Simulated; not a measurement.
An input meant for Sn19H28, a nanocrystal cut from cubic tin (charge 0, singlet; atoms displaced at random, 0.03 Å in each coordinate).

```yaml
crystal:
  periodic: [true, true, true]
  atoms:
    - {symbol: Sn, position_ang: [-4.220182, -0.893074, -2.391161]}
    - {symbol: Sn, position_ang: [-4.197217, 2.318890, 0.877046]}
    - {symbol: Sn, position_ang: [-0.918742, -4.220632, -2.336628]}
    - {symbol: Sn, position_ang: [-0.881646, -0.913183, 0.903479]}
    - {symbol: Sn, position_ang: [2.371627, -4.195432, 0.946745]}
    - {symbol: Sn, position_ang: [2.340517, -0.912305, -2.329575]}
    - {symbol: Sn, position_ang: [2.333675, -0.976431, 4.236387]}
    - {symbol: Sn, position_ang: [-0.868668, 2.335296, -2.379201]}
    - {symbol: Sn, position_ang: [2.369415, 2.345968, 0.886747]}
    - {symbol: Sn, position_ang: [-0.975795, 2.279718, 4.186258]}
    - {symbol: Sn, position_ang: [-2.689353, -2.690785, -3.945528]}
    - {symbol: Sn, position_ang: [-2.533466, 0.706287, -0.793613]}
    - {symbol: Sn, position_ang: [-2.702605, 3.881225, 2.731930]}
    - {symbol: Sn, position_ang: [0.769443, 0.785454, -3.978039]}
    - {symbol: Sn, position_ang: [0.789993, -2.574044, -0.746176]}
    - {symbol: Sn, position_ang: [0.737219, 0.738513, 2.470560]}
    - {symbol: Sn, position_ang: [3.958130, -2.744407, 2.675227]}
    - {symbol: Sn, position_ang: [3.990332, 0.802782, -0.737201]}
    - {symbol: Sn, position_ang: [0.785444, 3.993791, -0.789185]}
    - {symbol: H, position_ang: [-5.256021, 0.146409, -3.352771]}
    - {symbol: H, position_ang: [-5.241692, -1.833111, -1.330532]}
    - {symbol: H, position_ang: [-5.227852, 1.284027, 1.814085]}
    - {symbol: H, position_ang: [-5.283333, 3.355778, -0.068334]}
    - {symbol: H, position_ang: [-1.867592, -5.228498, -1.265186]}
    - {symbol: H, position_ang: [0.036028, -5.234948, -3.346601]}
    - {symbol: H, position_ang: [-1.898642, -1.858902, 1.897024]}
    - {symbol: H, position_ang: [1.265865, -5.257327, 1.835152]}
    - {symbol: H, position_ang: [3.297756, -5.211900, -0.049869]}
    - {symbol: H, position_ang: [3.361292, -1.958399, -3.419386]}
    - {symbol: H, position_ang: [1.272888, -1.797284, 5.251800]}
    - {symbol: H, position_ang: [3.243346, 0.048047, 5.210245]}
    - {symbol: H, position_ang: [-1.916314, 3.319512, -3.359307]}
    - {symbol: H, position_ang: [3.404734, 3.390853, 1.880890]}
    - {symbol: H, position_ang: [-1.862831, 1.290230, 5.184636]}
    - {symbol: H, position_ang: [0.034045, 3.314618, 5.208771]}
    - {symbol: H, position_ang: [-3.783031, -3.793613, -4.786616]}
    - {symbol: H, position_ang: [-1.818798, -1.822030, -5.109623]}
    - {symbol: H, position_ang: [-3.725081, 4.780818, 3.822807]}
    - {symbol: H, position_ang: [-1.810293, 5.109820, 1.816719]}
    - {symbol: H, position_ang: [-0.200069, -0.175590, -5.154086]}
    - {symbol: H, position_ang: [1.896186, 1.839014, -4.878957]}
    - {symbol: H, position_ang: [5.073450, -1.816182, 1.796414]}
    - {symbol: H, position_ang: [4.803438, -3.774438, 3.762889]}
    - {symbol: H, position_ang: [5.095489, -0.153625, 0.090201]}
    - {symbol: H, position_ang: [4.857305, 1.882079, -1.882049]}
    - {symbol: H, position_ang: [-0.185682, 5.074502, 0.099053]}
    - {symbol: H, position_ang: [1.849692, 4.879953, -1.850418]}
basis:
  gaussian: {orbitals: def2-SVP, fitting: {mean_field: def2-universal-jkfit}}
hamiltonian: {xc: {name: r2SCAN}}
scf: {lower_state_search: light}
output: {forces: true}
```

```sh
$ dft run in.yaml --threads 5 --pin off --events-out ev --progress --plain --max-ram 66560MiB --backend cuda --devices 0, --max-vram 37GiB
```

Shortened log:

```
Error: YAML parse error: error: line 2 column 3: crystal: missing field `lattice` (a structure is typed as `lattice` and `atoms`, a molecule's as `atoms` in Å alone, or read from a run's directory, `checkpoint`)
 --> <input>:2:3
1 | crystal:
2 |   periodic: [true, true, true]
3 |   atoms:
4 |     - {symbol: Sn, position_ang: [-4.220182, -0.893074, -2.391161]}
```

Problem. What is wrong with this run?

Solution. The species is marked periodic without a cell. The program refused the input.

Time and hardware: the calculation behind this (47 atoms in its input) lasted 0.05 s of wall time on one NVIDIA H100 GPU, with 5 threads of AMD EPYC 7R13. The host and GPU were shared, and the program was a development build.
